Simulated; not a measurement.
Reactions of BGeH$_{6}$N, SMILES `N[BH][GeH3]`.

Program: an electronic-structure code. Geometries: PBE0-D4/def2-TZVP. ΔE: electronic, gas phase. CBS: MP2 limit from def2 TZ/QZ plus the TZ coupled-cluster correction, frozen cores. This one scheme is used for every species. Functionals use def2-TZVPP. For Ge outer-core shells are correlated without core-valence functions, which leaves a few kJ/mol of doubt a bond. Scalar relativity is left out up to krypton. One conformer a species, not always the lowest.

```csv
reaction,MP2/CBS(def2) (kcal/mol),PBE0-D4 (kcal/mol),CCSD(T)/CBS(def2) (kcal/mol)
`N[BH][GeH3]` + CH₃SH → `CS[BH][GeH3]` + NH₃,6.2,7.1,7.1
`N[BH][GeH3]` + `C=C(N)O` → `C=C(N)[O][GeH3]` + `BN`,-6.9,-3.7,-6.0
`N[BH][GeH3]` + H₂O → `O[BH][GeH3]` + NH₃,3.2,2.8,2.7
`N[BH][GeH3]` + `OCF` → `NBOCF` + GeH₄,-27.8,-26.9,-27.3
`N[BH][GeH3]` + `[SiH3][SiH3]` → `[SiH3][SiH2][BH][GeH3]` + NH₃,36.9,35.3,35.9
`N[BH][GeH3]` + `CCN[SiH2]Cl` → `CC[N]([GeH3])[SiH2]Cl` + `BN`,-4.9,-0.9,-3.3
`N[BH][GeH3]` + H₂S → `NBS` + GeH₄,-17.5,-17.3,-16.2
`N[BH][GeH3]` + HCl → `NBCl` + GeH₄,-23.2,-22.5,-21.9
`N[BH][GeH3]` + `[F][AlH2]` → `[F][AlH][GeH3]` + `BN`,-7.2,-8.7,-7.6
`N[BH][GeH3]` + `N=CO` → `NB/N=C/O` + GeH₄,-17.7,-17.3,-16.5
```

Largest T1 diagnostic: 0.015, for `NB/N=C/O`.

Wall times of runs on species here: PBE0-D4/def2-TZVP vibrational analysis (20 runs), 0.8 s to 3 min each. They ran on 2 to 4 threads of various AMD EPYC, Arm Neoverse and Intel Xeon processors (where recorded), plus one NVIDIA H100 GPU for one of the runs. Some shared hosts and GPUs; development build.
